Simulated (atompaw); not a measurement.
**How hard is this Es PAW (atompaw) potential?**

```json
{
  "Element": "Es (Z = 99)",
  "Generator": "atompaw 4.2.0.5",
  "Type": "PAW",
  "Functional": "PBEsol",
  "Relativity": "scalar-relativistic",
  "Frozen core": "[Xe] 4f14 5d10",
  "Valence charge": "21",
  "Reference configuration": "5f11 6s2 6p6 6d0.5 7s1.5 7p0",
  "Partial waves": "6s (bound): rc 1.85 bohr; 7s (bound): rc 2.00 bohr; 6p (bound): rc 2.30 bohr; 7p (bound, empty): rc 3.00 bohr; 6d (bound): rc 3.00 bohr; 6d channel at 4 Ry: rc 2.80 bohr; 5f (bound): rc 0.85 bohr; 5f channel at 1.3 Ry: rc 0.85 bohr",
  "Local potential": "troulliermartins scheme with l = 4 at 0.5 Ry, radius 2.10 bohr",
  "Core correction": "smooth core density matched at 1.90 bohr",
  "Augmentation charge": "besselshape compensation charge, radius 2.75 bohr; PAW radius 3.00 bohr; waves and projectors: custom polynom vanderbiltortho"
}
```

The pseudo-atom Hamiltonian at the reference potential is diagonalised in spherical Bessel functions j_l(qr) that vanish at 20 bohr, with q² up to the cutoff. All-electron valence levels (Ry): 6s -4.2772, 7s -0.2998, 6p -1.8043, 7p -0.0669, 6d -0.0506, 5f -0.3318.

Problem. How do the lowest levels (Ry) of each channel move with the cutoff, and are there ghosts?

Solution.

| cutoff (Ry) | s #1 | s #2 | s #3 | p #1 | p #2 | p #3 | d #1 | f #1 | f #2 | Σ f·Δε (mRy) |
| --- | --- | --- | --- | --- | --- | --- | --- | --- | --- | --- |
| 8 | -4.2343 | -0.2938 | -0.0062 | -1.7023 | -0.0666 | 0.0446 | -0.0494 | 0.0868 | 0.2052 | 5312.1 |
| 18 | -4.2768 | -0.2997 | -0.0070 | -1.8037 | -0.0667 | 0.0446 | -0.0505 | 0.0868 | 0.2049 | 4609.0 |
| 35 | -4.2772 | -0.2998 | -0.0070 | -1.8043 | -0.0667 | 0.0446 | -0.0505 | 0.0867 | 0.2045 | 4604.4 |
| 55 | -4.2772 | -0.2998 | -0.0070 | -1.8043 | -0.0667 | 0.0446 | -0.0505 | 0.0867 | 0.2026 | 4603.3 |
| 90 | -4.2772 | -0.2998 | -0.0070 | -1.8043 | -0.0667 | 0.0446 | -0.0505 | -0.1841 | 0.0870 | 1624.5 |
| 140 | -4.2772 | -0.2998 | -0.0070 | -1.8043 | -0.0667 | 0.0446 | -0.0505 | -0.3289 | 0.0869 | 32.1 |
| 230 | -4.2772 | -0.2998 | -0.0070 | -1.8043 | -0.0667 | 0.0446 | -0.0505 | -0.3314 | 0.0869 | 4.2 |
| 400 | -4.2772 | -0.2998 | -0.0070 | -1.8043 | -0.0667 | 0.0446 | -0.0505 | -0.3318 | 0.0869 | 0.0 |

Result: no extra level below or beside the all-electron valence levels (s, p, d, f tested); 10 mRy is reached at 230 Ry and 1 mRy at 300 Ry.

The atompaw run behind this took 29 s on one thread (processor not recorded).
